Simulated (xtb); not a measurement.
xtb input (GFN2-xTB):

```bash
xtb mol.xyz --gfn 2 --sp --chrg -1 --uhf 1
```
mol.xyz:
```
3

F     -1.12968485    -0.21998396     0.01408414
C     -0.02344835     0.49606341     0.02044072
F      1.14531708    -0.11072499    -0.02771129
```

End of the output:

```
         :::::::::::::::::::::::::::::::::::::::::::::::::::::
         ::                     SUMMARY                     ::
         :::::::::::::::::::::::::::::::::::::::::::::::::::::
         :: total energy             -11.626824917357 Eh    ::
         :: gradient norm              0.252170909657 Eh/a0 ::
         :: HOMO-LUMO gap             10.926448953136 eV    ::
         ::.................................................::
         :: SCC energy               -11.652606895374 Eh    ::
         :: -> isotropic ES            0.191308490964 Eh    ::
         :: -> anisotropic ES         -0.010028977751 Eh    ::
         :: -> anisotropic XC         -0.009175957490 Eh    ::
         :: -> dispersion             -0.000717729821 Eh    ::
         :: repulsion energy           0.025781978018 Eh    ::
         :: add. restraining           0.000000000000 Eh    ::
         :: total charge              -1.000000000000 e     ::
         :::::::::::::::::::::::::::::::::::::::::::::::::::::

           -------------------------------------------------
          |                Property Printout                |
           -------------------------------------------------

    * Orbital Energies and Occupations

         #    Occupation            Energy/Eh            Energy/eV
      -------------------------------------------------------------
         1        2.0000           -0.5188540             -14.1187
         2        2.0000           -0.5151327             -14.0175
         3        2.0000           -0.2852713              -7.7626
         4        2.0000           -0.2468751              -6.7178
         5        2.0000           -0.2313948              -6.2966
         6        2.0000           -0.2262069              -6.1554
         7        2.0000           -0.2073153              -5.6413
         8        2.0000           -0.2013767              -5.4797
         9        2.0000           -0.0305619              -0.8316
        10        1.0000            0.0686920               1.8692 (HOMO)
        11                          0.4702316              12.7957 (LUMO)
        12                          0.5951525              16.1949
      -------------------------------------------------------------
                  HL-Gap            0.4015396 Eh           10.9264 eV
             Fermi-level            0.1442634 Eh            3.9256 eV

     #   Z          covCN         q      C6AA      α(0)
     1   9 F        0.785    -0.385    13.338     4.314
     2   6 C        1.569    -0.229    39.562    10.283
     3   9 F        0.785    -0.385    13.338     4.314

 Mol. C6AA /au·bohr⁶  :        180.882560
 Mol. C8AA /au·bohr⁸  :       4014.078569
 Mol. α(0) /au        :         18.910863

Wiberg/Mayer (AO) data.
Note: The following floating-point exceptions are signalling: IEEE_UNDERFLOW_FLAG IEEE_DENORMAL
normal termination of xtb
largest (>0.10) Wiberg bond orders for each atom

 ---------------------------------------------------------------------------
     #   Z sym  total        # sym  WBO       # sym  WBO       # sym  WBO
 ---------------------------------------------------------------------------
     1   9 F    0.944 --     2 C    0.908
     2   6 C    1.816 --     3 F    0.908     1 F    0.908
     3   9 F    0.944 --     2 C    0.908
 ---------------------------------------------------------------------------

Topologies differ in total number of bonds
Writing topology from bond orders to xtbtopo.mol

molecular dipole:
                 x           y           z       tot (Debye)
 q only:       -0.001       0.026       0.001
   full:        0.030      -0.625      -0.026       1.592
molecular quadrupole (traceless):
                xx          xy          yy          xz          yz          zz
 q only:       -3.418      -0.237       1.497       0.099      -0.012       1.922
  q+dip:       -3.952      -0.213       0.433       0.143      -0.120       3.519
   full:       -3.495      -0.178       0.144       0.132      -0.126       3.351

           -------------------------------------------------
          | TOTAL ENERGY              -11.626824917357 Eh   |
          | GRADIENT NORM               0.252170909657 Eh/α |
          | HOMO-LUMO GAP              10.926448953136 eV   |
           -------------------------------------------------

------------------------------------------------------------------------
------------------------------------------------------------------------
 total:
 SCF:
```
